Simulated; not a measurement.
The numbers below are computed, except where a source is named.
Po4+, configuration [Xe] 4f14 5d10 6p2 (not the ground configuration). Level of theory: scalar-relativistic Kohn-Sham, PBEsol, spin-polarised, spherical densities, point nucleus; open shells are filled with parallel spins first (spin-orbit coupling, left out, can overturn this in heavy ions) (a radial shooting solver on a logarithmic mesh with Libxc functionals).

Unscreened Slater integrals over Kohn-Sham orbitals (hartree). They are taken over the spin-up orbitals.

F0(6p,6p): 0.40430
F2(6p,6p): 0.22434
F0(6p,5d): 0.48693
F2(6p,5d): 0.16953
G1(6p,5d): 0.062411
G3(6p,5d): 0.056056
F0(6p,5p): 0.50186
F2(6p,5p): 0.13704
G0(6p,5p): 0.024803
G2(6p,5p): 0.034049
F0(6p,5s): 0.50894
G1(6p,5s): 0.039928
F0(5d,5d): 0.78095
F2(5d,5d): 0.41215
F4(5d,5d): 0.27730
F0(5d,5p): 0.86097
F2(5d,5p): 0.44137
G1(5d,5p): 0.54217
G3(5d,5p): 0.33907
F0(5d,5s): 0.89705
G2(5d,5s): 0.36835
F0(5p,5p): 0.97803
F2(5p,5p): 0.52819
F0(5p,5s): 1.0364
G1(5p,5s): 0.69086
F0(5s,5s): 1.1106

Derived for the open shells (J is the average intra-shell exchange parameter used in DFT+U). 6p: J = F2/5 = 0.04487 hartree.

The run behind this took 0.41 s on one thread of Arm Neoverse N1. The host was shared, so the time is rough.
